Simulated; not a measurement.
`[NH2][Ga]([SH])[SH]` + `C[S][GeH2][OH]` → `[CH3][Ga]([NH2])[SH]` + `[OH][GeH2][S]S`  (redistribution)

Gas-phase electronic energies from the program, PBE0-D4/def2-TZVP geometries. CCSD(T)/CBS adds triple-zeta CCSD(T) − MP2 to the extrapolated MP2 energy (def2 sets, frozen cores). Functionals use def2-TZVPP. B3LYP here is the variant with VWN-RPA as its local correlation; programs differ in this. For Ga, Ge outer-core shells are correlated without core-valence functions, which leaves a few kJ/mol of doubt a bond. Scalar relativity is left out up to krypton. One conformer a species, not always the lowest.

`[NH2][Ga]([SH])[SH]`:

```xyz
8

N     0.493    1.043   -1.409
Ga    0.014    0.007   -0.008
S    -0.101   -2.170   -0.311
S    -0.364    0.981    1.928
H     0.567    0.689   -2.347
H     0.453    2.047   -1.383
H    -0.435   -2.427    0.963
H    -0.627   -0.170    2.567
```

`C[S][GeH2][OH]`:

Z-matrix (Å, degrees):
```
C
S 1 1.815
H 1 1.090 2 111.6
H 1 1.090 2 111.3 3 -123.3
H 1 1.090 2 106.6 3 118.4
Ge 2 2.210 1 100.3 3 72.7
O 6 1.781 2 113.3 1 -84.7
H 6 1.529 2 108.7 1 160.3
H 6 1.543 2 107.4 1 35.8
H 7 0.960 6 113.1 2 56.7
```

`[CH3][Ga]([NH2])[SH]`:

```xyz
10

C    -1.342   -1.130   -0.276
Ga    0.237    0.019   -0.187
N     0.505    1.224    1.144
S     1.808   -0.097   -1.742
H    -1.310   -1.771   -1.157
H    -1.400   -1.762    0.612
H    -2.249   -0.524   -0.318
H     1.306    1.826    1.214
H    -0.139    1.364    1.903
H     2.583    0.852   -1.192
```

`[OH][GeH2][S]S`:

```xyz
8

O    -0.608   -0.762   -1.313
Ge   -0.114   -1.010    0.373
S     1.487    0.453    0.911
S     0.410    2.162    0.495
H    -1.117    0.047   -1.410
H     0.484   -2.419    0.437
H    -1.316   -0.770    1.301
H     0.774    2.300   -0.794
```

| level | ΔE (kcal/mol) |
| --- | --- |
| PBE0-D4 | 17.6 |
| B3LYP | 17.2 |

**Question.** What does CCSD(T)/CBS give? (An estimate is asked.)

**Answer.** Computed: +17.5 kcal/mol. The listed levels differ from it by 0.1, -0.3 kcal/mol.

Largest T1 diagnostic among the species: 0.012.

In def2-TZVPP, CCSD(T) changes the Hartree–Fock value by −3.0 kcal/mol (the triples alone add −0.3 kcal/mol) and MP2 changes it by −2.7 kcal/mol. From PBE to PBE0 (25 % exact exchange), in def2-TZVPP and without D4, ΔE moves by +1.5 kcal/mol.

CCSD(T)/CBS has its own doubt, a few kJ/mol and more with outer-core shells, so smaller differences from it don't rank the levels.

Wall times of runs on species here (8 to 10 atoms): PBE0-D4/def2-TZVPP single point (4 runs), 2.2 to 5.5 s each on 2 to 4 threads; PBE0-D4/def2-TZVP relaxation (4 runs), 11 s to 5.6 min each on 2 to 4 threads, plus one NVIDIA H100 GPU for one of the runs; CCSD(T)/def2-TZVPP single point (4 runs), 2.4 s to 4.3 min each on 2 to 4 threads, plus one NVIDIA H100 GPU for one of the runs; PBE0-D4/def2-TZVP vibrational analysis (3 runs), 50 to 82 s each on 2 to 4 threads, plus one NVIDIA H100 GPU for one of the runs. They ran on AMD EPYC 7R13 or Arm Neoverse N1 (where recorded). Some hosts and some GPUs were shared, so the times are rough. The program was a development build.
